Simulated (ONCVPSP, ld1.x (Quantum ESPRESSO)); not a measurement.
Hardness and transferability of assorted potentials

Generated with ld1.x 7.5 (TM, RRKJ, ultrasoft, PAW), atompaw 4.2 or ONCVPSP 4.0.1. The cutoff is in Ry: for ld1.x and atompaw files where the sum of valence levels is converged to 10 mRy in a Bessel basis, for ONCV files where the hardest occupied wave has 1 mHa per electron of residual kinetic energy. The error is the largest all-electron minus pseudo excitation energy over each file’s own four to seven test configurations (ionisations up to +4, promotions, holes and added fractions of an electron), all of which were solved. The labels leave out finer settings (local radius, basis sizes, second energies), which also bear on the numbers. Spin-polarised tests are not counted. The rows are a selection from randomly drawn settings: files with unsolved tests, undetermined cutoffs or missed reference levels are left out.

A true bound ghost makes a file unfit for plane-wave use even where its test errors are small: the radial tests pick states by their node count and pass the ghost by.

```tsv
element	potential	cutoff (Ry)	largest error (meV)	bound ghosts
Mg	ONCV, PBEsol, scalar-relativistic, rc 1.25/1.25 (sp), local smoothed, core correction yes, reference 2s2 2p6 3s2, qcut 12/9.6, projectors 2/2	83	-2.8	none
Ar	ONCV, PBE, scalar-relativistic, rc 1.05/0.95 (sp), local p, core correction yes, reference 3s2 3p5, qcut 5.2/7.6, projectors 3/0	354	+125	s
Cr	ONCV, LDA (Perdew-Zunger), scalar-relativistic, rc 1.60/1.30/1.30 (spd), local d, core correction no, reference 3s2 3p6 3d5 4s0.5 4p0.5, qcut 9.4/9.9/11, projectors 2/2/0	98	-7.9	s
Co	ONCV, PBE, scalar-relativistic, rc 1.42/1.25/1.80 (spd), local smoothed, core correction yes, reference 3s2 3p6 3d8 4s1, qcut 9.5/11/7.9, projectors 2/2/1	74	+227	none
As	ultrasoft, PBE, scalar-relativistic, rc 1.80/2.30/1.85 (spd), local smoothed, core correction no, reference 4s2 4p3	10	-43	none
Mo	ONCV, PBE, scalar-relativistic, rc 2.15/2.05/2.60 (spd), local smoothed, core correction yes, reference 4s2 4p6 4d5.5 5s0.5, qcut 5.3/6.8/4.9, projectors 2/2/1	26	-236	none
Hf	ONCV, PBE, non-relativistic, rc 1.95/1.95/2.65 (spd), local smoothed, core correction yes, reference 5s2 5p6 5d2 6s1 6p1, qcut 7.6/8.8/7.2, projectors 2/2/2	39	+9.4	none
Au	PAW, LDA (PZ), scalar-relativistic, rc 2.40/2.40/2.10 (spd), local smoothed, core correction yes, reference 5d10 6s0 6p1	25	-606	none
Ra	ONCV, LDA (Perdew-Zunger), scalar-relativistic, rc 2.50/2.55/1.95 (spd), local d, core correction yes, reference 6s2 6p6 7s2, qcut 5.2/4.4/5, projectors 2/1/0	18	+34	none
```

(1) Fill in the row for Cu: ONCV, BLYP, scalar-relativistic, rc 1.40/0.95/1.40 (spd), local smoothed, core correction yes, reference 3s2 3p6 3d9 4s2, qcut 8.9/13.3/9.9, projectors 2/2/2.

## Answers

(1) cutoff 88 Ry, largest error +56 meV, bound ghosts: none.

Time and hardware: 10 timed runs behind this took 2.1 to 11 s of wall time each (median 3.5 s), on one thread (processor not recorded).
